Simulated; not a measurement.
Computed with an electronic-structure code on PBE0-D4/def2-TZVP structures; ΔE is electronic, products minus reactants. CCSD(T)/CBS adds triple-zeta CCSD(T) − MP2 to the extrapolated MP2 energy (def2 sets, frozen cores). This one scheme is used for every species. Functionals use def2-TZVPP. B3LYP here is the variant with VWN-RPA as its local correlation; programs differ in this. Each species was taken in one conformer, which may not be the lowest.

Consider the formal hydrolysis of a C–C bond: `C[CH2][Al]([F])[Cl]` + H₂O → `O[CH2][Al]([F])[Cl]` + CH₄.

`C[CH2][Al]([F])[Cl]`:

Cartesian coordinates in Å:
```
C -1.047 0.356 0.739
C -0.342 0.121 -0.596
Al 1.490 -0.504 -0.489
F 2.378 -0.753 -1.851
Cl 2.448 -0.901 1.326
H -2.075 0.699 0.593
H -1.088 -0.555 1.341
H -0.533 1.109 1.341
H -0.894 -0.608 -1.203
H -0.337 1.036 -1.201
```

H₂O:

Z-matrix (Å, degrees):
```
O
H 1 0.960
H 1 0.960 2 105.1
```

`O[CH2][Al]([F])[Cl]`:

Z-matrix (Å, degrees):
```
C
Al 1 1.960
O 1 1.423 2 112.8
H 1 1.095 2 108.8 3 118.0
H 1 1.100 2 111.5 3 -126.4
Cl 2 2.090 1 118.1 3 22.9
F 2 1.643 1 123.6 3 -158.5
H 3 0.960 1 109.3 2 -48.5
```

CH₄:

Cartesian coordinates in Å:
```
C 0.000 0.000 0.000
H -0.466 -0.321 -0.931
H 1.033 0.288 -0.192
H -0.022 -0.819 0.719
H -0.545 0.852 0.404
```

```csv
level,ΔE (kJ/mol),difference from CCSD(T)/CBS
r2SCAN-D4,55.6,-11.3
r2SCAN0-D4,60.6,-6.3
BHLYP-D4,57.2,-9.7
CAM-B3LYP-D4,53.7,-13.2
ωB97M-V,58.2,-8.7
PBE-QIDH,64.9,-2.0
revPBE,49.8,-17.1
B3LYP,49.6,-17.3
CAM-B3LYP,51.7,-15.2
HF/def2-SVP,50.9,-16.0
MP2/def2-SVP,62.6,-4.3
CCSD/def2-SVP,56.8,-10.1
CCSD(T)/def2-SVP,56.5,-10.4
SCS-MP2/def2-TZVPP,63.9,-3.0
HF/def2-QZVPP,55.8,-11.1
MP2/CBS(def2),73.2,6.3
CCSD(T)/CBS,66.9,0
```

Largest T1 diagnostic among the species: 0.011.

Leaving LDA and LC-ωPBE aside and taking each functional with its dispersion term where it has one, the values, not all of them listed here, spread over 17.4 kJ/mol, from BLYP-D4 to PBE-QIDH. LDA lies +3.7 kJ/mol from PBE without D4. In def2-TZVPP, CCSD(T) changes the Hartree–Fock value by +8.1 kJ/mol (the triples alone add −0.1 kJ/mol) and MP2 changes it by +14.3 kJ/mol.

CCSD(T)/CBS has its own doubt, a few kJ/mol and more with outer-core shells, so smaller differences from it don't rank the levels.

Wall-clock times of runs on species here (3 to 10 atoms): BLYP-D4/def2-TZVPP single point (4 runs), 0.2 to 3.2 s each; CCSD(T)/def2-SVP single point (4 runs), 0.15 to 5.5 s each; r2SCAN0-D4/def2-TZVPP single point (4 runs), 0.4 to 8.5 s each; wB97M-V/def2-TZVPP single point (4 runs), 0.55 to 19 s each; PBE0-D4/def2-TZVP relaxation (4 runs), 0.8 to 80 s each; PBE0-D4/def2-TZVP vibrational analysis (4 runs), 0.8 s to 2.9 min each. They ran on 2 to 4 threads of AMD EPYC 9R45 or Arm Neoverse V1 (where recorded). Some hosts were shared, so the times are rough. The program was a development build.
